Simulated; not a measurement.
All-electron atom: Np in [Rn] 5f3 6d2 7s2 (not the ground configuration).

All-electron calculation, scalar-relativistic Kohn-Sham, PBE, spin-unpolarised, spherical densities, point nucleus. Program: a radial shooting solver on a logarithmic mesh with Libxc functionals.

Energy parts (hartree):
part                       energy
total                 -28767.2068
kinetic                34041.5011
electron-nucleus      -72995.4551
Hartree                10667.6490
exchange-correlation    -480.9018

Orbitals (lengths in bohr, moments of r in powers of bohr):
orbital  occ.  eigenvalue (hartree)   <1/r>      <r^2>
1s          2             -4381.794   125.5  0.0002532
2s          2             -822.8436   29.57   0.003780
2p          6             -680.4665   24.49   0.003405
3s          2             -208.6691   10.88    0.02422
3p          6             -169.2779   9.458    0.02611
3d         10             -135.8190   8.764    0.02177
4s          2             -53.69417   4.750     0.1116
4p          6             -40.84059   4.163     0.1307
4d         10             -28.14665   3.760     0.1425
4f         14             -14.76492   3.418     0.1411
5s          2             -12.15765   2.150     0.4752
5p          6              -8.16084   1.852     0.6053
5d         10              -4.00904   1.542     0.8362
6s          2              -1.94209  0.9297      2.254
6p          6              -0.96071  0.7406      3.434
5f          3              -0.27501  0.9993      2.173
7s          2              -0.17186  0.3259      16.75
6d          2              -0.11270  0.4372      10.54

The highest occupied level is 6d at -3.067 eV. Summed over all electrons, <r^2> = 104.0 bohr^2, which gives a Langevin (diamagnetic) susceptibility term of -82.4 x 10^-6 cm^3/mol. The density falls to 0.001 e/bohr^3 at r = 5.31 bohr.

Cost: the run behind this took 0.27 s (wall time) on one thread (processor not recorded).
